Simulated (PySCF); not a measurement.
A GIAO shielding run with PySCF (density fitting, non-relativistic, gas phase) on `C[C@H]1C=COC(OCF)=C1`, C7H9FO2:

```
{"job": {"kind": "nmr", "xc": "HF", "basis": "pcSseg-1", "pop": false}, "charge": 0, "multiplicity": 1}
C     -1.780961     1.837701     0.907370
C     -1.382502     0.375888     0.670883
C     -1.662831    -0.055599    -0.742055
C     -0.705037    -0.427265    -1.591536
O      0.620680    -0.492152    -1.272574
C      0.945803    -0.228656     0.022397
O      2.264585    -0.344237     0.228310
C      2.901259    -1.445274    -0.353855
F      4.018525    -1.671654     0.358754
C      0.070517     0.122689     0.969162
H     -1.581179     2.133635     1.949149
H     -1.207316     2.504907     0.246380
H     -2.853697     1.993886     0.710600
H     -1.998584    -0.240669     1.354507
H     -2.691619    -0.040221    -1.109921
H     -0.874979    -0.721683    -2.627762
H      3.181431    -1.223455    -1.397919
H      2.246991    -2.334907    -0.309024
H      0.460879     0.275751     1.976292
```

Hardware: 1 thread of an Arm Neoverse V1, shared host. The job also computes ring-centre shieldings.

Q: How large is the calculation?

A: 76 electrons, 215 basis functions and 1110 auxiliary functions.

Q: How long does it take?

A: 20 s of wall time, with 11 SCF cycles and 7 response iterations. Times on a shared host scatter by some tens of per cent.

Q: And these other runs on the same molecule and hardware: GIAO shielding at PBE0/pcSseg-1?

A: PBE0/pcSseg-1: 215 functions, 38 s.
